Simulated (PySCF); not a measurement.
## Spin states and ions at one geometry of [At2]−

PySCF 2.14.0, UKS B3LYP, At def2-SVP with ECP60; non-relativistic Hamiltonian with scalar-relativistic core potentials where named; density fitting; no spin-orbit coupling; singlets restricted, open shells unrestricted. The geometry is relaxed for charge -1, doublet, vacuum:

```xyz
2

At    0.0000    0.0000    1.7561
At    0.0000    0.0000   -1.7561
```

Energies count from the relaxed state; an electron taken off or put on is at rest in vacuum. Charges and spins are Mulliken's.

Task: Order these states by energy, lowest first.
A. charge 0, triplet, vacuum
B. charge -1, sextet, vacuum
C. charge -1, quartet, vacuum
D. charge -1, doublet, vacuum
E. charge 0, singlet, vacuum

Result: D (0.00 eV), E (3.37 eV), A (3.59 eV), C (10.69 eV), B (22.38 eV).

Task: How do charge and spin on the first atom follow?

Result: 
```csv
state,spin squared,charge on At1 (e),spin on At1 (e),dipole about the centre of mass (D)
"charge -1, doublet, vacuum",0.75,-0.50,0.50,0.00
"charge -1, quartet, vacuum",3.75,-0.50,1.50,0.00
"charge -1, sextet, vacuum",8.75,-0.50,2.50,0.00
"charge 0, singlet, vacuum",0.00,0.00,0.00,0.00
"charge 0, triplet, vacuum",2.00,0.00,1.00,0.00
```

With an electron taken off (singlet, the lower of the two states computed) the charges change, summed by element, by At +1.00 e. The vertical ionisation energy is 3.37 eV, against −ε(HOMO) = 1.14 eV over both spins of the relaxed state. The level lies 2.2 eV too high, as is usual for semilocal functionals and global hybrids, which keep a self-interaction error.

Open shells may have lower solutions than those found.

Cost: 6 timed runs behind this (inputs of 2 atoms) needed 0.3 to 5.8 s of wall time each (median 0.4 s), on 2 threads of Arm Neoverse V2. The hosts were shared, so the times are rough.
